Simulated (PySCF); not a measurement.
Ground-state electric properties of a mixed set of molecules.

All values: CAM-B3LYP/def2-SVPD (PySCF) at GFN2-xTB geometries, gas phase, one conformer each. Core orbitals are frozen in the response; Δα² is half the sum of the squared differences of the principal polarisabilities.

Question: Rank by HOMO energy, lowest first.
A. `C=CC(F)F`
B. `O=C1C=CC[C@@H]1F`
C. `C=C(F)CF`

Answer: A (-9.88 eV), C (-9.21 eV), B (-8.97 eV).

Question: Rank by mean static polarisability, highest first.
A. `C=C(F)CF`
B. `O=C1CC(Cl)C1`
C. `F[C@@H]1C[C@H]1F`
D. `O=C1C=CC[C@@H]1F`

Answer: B (9.06 Å³), D (8.78 Å³), A (5.83 Å³), C (5.33 Å³).

All values together:

```tsv
SMILES	formula	μ (D)	HOMO (eV)	LUMO (eV)	α (Å³)	Δα (Å³)	electrons	α per electron (Å³)
C=CC(F)F	C3H4F2	2.33	-9.88	0.55	5.84	2.40	40	0.146
C=C(F)CF	C3H4F2	0.22	-9.21	1.19	5.83	2.48	40	0.146
O=C1C=CC[C@@H]1F	C5H5FO	4.80	-8.97	-0.82	8.78	4.20	52	0.169
F[C@@H]1C[C@H]1F	C3H4F2	1.28	-9.86	1.57	5.33	0.51	40	0.133
O=C1CC(Cl)C1	C4H5ClO	1.89	-9.04	-0.03	9.06	3.31	54	0.168
```

Conformers: `[CH2:1]=[CH:2][CH:3]([F:4])[F:5]` with C1–C2–C3–F4 -128°; `[CH2:1]=[C:2]([F:3])[CH2:4][F:5]` with C1–C2–C4–F5 0°.

Run times: 5 timed runs behind this (TDDFT CAM-B3LYP/def2-SVPD; inputs of 9 to 12 atoms) took 7 to 31 s of wall time each (median 10 s), on one thread of AMD EPYC 7R13 or Intel Xeon 6975P-C (where recorded). Some hosts were shared, so the times are rough.
